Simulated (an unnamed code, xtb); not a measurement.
**C4H4BF3: which of two structures lies lower**

Structure I is `BCC#CC(F)(F)F`, a singlet and structure II is a singlet given by its coordinates. Both are isolated molecules in the gas phase, relaxed with r2SCAN-D4/def2-SVP; the shapes shown needn't be the lowest conformers.

I (Å):

```xyz
12

C     1.3706   -0.6789   -0.4785
C     0.0192   -0.3172   -0.8515
C    -1.1243   -0.0355   -1.1488
C    -2.4972    0.3050   -1.5077
B     1.5717   -1.9551    0.4173
F    -3.3818   -0.5360   -0.9442
F    -2.6868    0.2509   -2.8375
F    -2.8178    1.5477   -1.1073
H     0.6473   -2.6378    0.7784
H     2.7014   -2.2383    0.7339
H     1.8741    0.1654    0.0361
H     1.9982   -0.8271   -1.3823
```

II (Å):

```csv
atom,x (Å),y (Å),z (Å)
C,-1.0290,-1.7594,1.9928
C,0.2389,-1.2253,2.2745
C,1.3435,-1.1707,1.6725
C,-2.1909,-0.8302,1.7429
B,0.0979,-2.0262,0.7213
F,-2.7855,-0.4849,2.9009
F,-3.1153,-1.4391,0.9885
F,-1.8220,0.2987,1.1286
H,-0.1819,-1.3481,-0.2372
H,0.3900,-3.1981,0.6717
H,-1.3299,-2.6649,2.5344
H,2.3862,-0.8995,1.5906
```

Close contacts (Å): C1–C2 1.40, C1–C4 1.51, C1–B5 1.72, C2–C3 1.26, C2–B5 1.75, C3–B5 1.79, C4–F6 1.35, C4–F7 1.34, C4–F8 1.34, C1–H11 1.10, C3–H12 1.08, B5–H9 1.21, B5–H10 1.21.

Question: Estimate which is lower in electronic energy at CCSD(T)/def2-SVP + ΔMP2/def2-TZVPP, and by roughly how much.

Answer: Too close to call at this level: CCSD(T)/def2-SVP + ΔMP2/def2-TZVPP gives E(II) − E(I) = −1.45 kcal/mol.

The same difference at several levels:

| level | geometry | E(II) − E(I) (kcal/mol) | departure from the last row (kcal/mol) | job, with rough time for the two |
| --- | --- | --- | --- | --- |
| r2SCAN-D4/def2-SVP | r2SCAN-D4/def2-SVP | −6.26 | −4.81 | optimisation, 4.5 min |
| HF/def2-SVP | r2SCAN-D4/def2-SVP | +14.17 | +15.61 | part of the CCSD(T) run |
| MP2/def2-SVP | r2SCAN-D4/def2-SVP | −3.73 | −2.28 | part of the CCSD(T) run |
| CCSD(T)/def2-SVP | r2SCAN-D4/def2-SVP | −2.04 | −0.59 | single point |
| CCSD(T)/def2-SVP + ΔMP2/def2-TZVPP | r2SCAN-D4/def2-SVP | −1.45 |  | single point, 4.1 min |

HF/def2-SVP puts the two in the other order. The largest departure from CCSD(T)/def2-SVP + ΔMP2/def2-TZVPP is that of HF/def2-SVP, 15.61 kcal/mol. Levels run at GFN2-xTB geometries aren't shown. The last row adds to CCSD(T) the change of the MP2 difference between the two basis sets, here +0.59 kcal/mol.

With thermal terms from frequencies at re-optimised GFN2-xTB minima (ideal gas, soft modes damped towards free rotors, one conformer each, 298.15 K, 1 atm): on the last row, ΔE + ΔZPE = −1.38, ΔH = −1.54, ΔG = −0.73 kcal/mol.

The correlated steps freeze 8 core orbitals. Codes used: unnamed code, xtb 6.7.1; the last row on 2 threads of AMD EPYC (Zen 3) on a shared host.

Wall time of the runs with 12 atoms in the input: unnamed code (10 runs), 1 s to 3.7 min each. They ran on 2 threads of AMD EPYC (Zen 3). The machines were shared with other jobs. The unnamed code was a development build.
